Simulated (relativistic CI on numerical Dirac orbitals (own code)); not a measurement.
Computed by Dirac-Coulomb-Breit CI, orbitals from a KLI potential per configuration, model QED, unscaled Slater integrals (own radial code, finite nucleus).

The strongest absorption lines from the ground level of an ion, among the configurations computed and to levels below about 290 eV (vacuum wavelength in nm, gf): 5.7942 (1.6), 7.5879 (8.5), 7.7768 (2.4), 8.2466 (5.9), 9.4503 (7), 10.397 (1.8), 10.876 (2.8), 11.203 (1.3).

Q: Which ion is it?
A. Th XXII
B. Ra XX
C. Th XX
D. Rn XVIII

A: A. Th XXII has 69 electrons and the ground level 5s2 5p6 5d 2D_3/2; the strongest line goes to 5s2 5p5 5d2 2D°_3/2. The pattern of lines fixes the number of electrons, and along that sequence the line energies rise steadily with the charge (about as its square where n changes within one kind of shell, about linearly where n is kept but much faster in heavy ions where fine structure, which grows about as Z⁴, sets the gap, and irregularly where shells cross), which fixes Z. Configurations outside the model, such as inner-shell arrays, can give stronger lines. At this charge energies of transitions that change n are usually good to better than 1 %, and those within a shell (Δn = 0) to a few per cent.

LS names give the leading component of a level, which can be under half, so a name can repeat, a term be missing and a line seem to break the LS rules.

Timing: the calculation behind this took 3.2 s on one thread of AMD EPYC 7R43 (Zen 3). The host was shared, so the time is rough.
